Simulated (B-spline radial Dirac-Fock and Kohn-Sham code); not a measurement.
## Characteristic X-ray lines: Hs⁵⁺

System: Hs⁵⁺, configuration [Rn] 5f14 6d3 (predicted ground configuration).

Model: ΔSCF Dirac-Fock with Breit, self-energy and vacuum polarisation, finite nucleus, configuration average. Program: a radial atomic solver. A line energy is the difference of two single-hole energies; the list is a selection of electric-dipole transitions between resolved j subshells. Correlation energy is missing from these numbers.

```tsv
line	energy (keV)	wavelength (Å)
K-N3	171.228	0.072409
K-N2	170.633	0.072661
K-M3	166.331	0.074541
K-M2	164.227	0.075496
K-L3	148.041	0.083750
K-L2	139.324	0.088990
L1-O3	34.368	0.36076
L2-O4	33.462	0.37053
L1-N3	32.962	0.37615
L1-N2	32.367	0.38306
L2-N4	32.266	0.38426
L2-N1	31.075	0.39899
L1-M3	28.065	0.44177
L2-M4	27.753	0.44673
L1-M2	25.961	0.47759
L3-O5	24.768	0.50059
L2-M1	24.411	0.50789
L3-O1	24.328	0.50964
L3-N5	23.648	0.52428
L3-N4	23.549	0.52650
```

Values without a named source are computed, but for edge energies of neutral atoms, which are taken from tables.
